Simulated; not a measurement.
```xyz
13

C    -0.0602   -0.5493   -1.6728
C    -0.1359    0.8155   -0.9995
Si   -0.5747    0.7559    0.8250
Cl   -2.5070   -0.0066    0.9910
In    1.0086   -0.7360    2.2225
H    -1.0068   -1.0870   -1.5845
H     0.7139   -1.1790   -1.2235
H     0.1723   -0.4589   -2.7365
H    -0.8823    1.4477   -1.4925
H     0.8200    1.3468   -1.0838
H    -0.6550    2.1488    1.3485
H     2.4352   -0.0827    2.9550
H     0.6719   -2.4150    2.4511
```

The species carries charge 0 and has multiplicity 1. In takes the def2 core potential.

List the B3LYP/def2-TZVPP orbital energies in eV (the Gaussian-basis code of the program). (Best estimate.)

The program gave: Occupied: -2762.13, -1799.63, -276.93, -276.88, -256.89, -195.90, -195.77, -195.77, -144.08, -127.24, -99.45, -99.37, -99.35, -83.96, -83.63, -83.61, -22.28, -21.03, -21.00, -20.84, -20.82, -20.76, -20.67, -17.29, -13.97, -12.58, -11.88, -11.47, -10.77, -10.15, -9.94, -9.31, -9.09, -8.24, -7.97, -6.90. Lowest empty: -2.48, -0.31, -0.09, 0.73, 1.05, 1.15, 1.33, 1.53.

B3LYP here is the variant with VWN-RPA as its local correlation; programs differ in this.
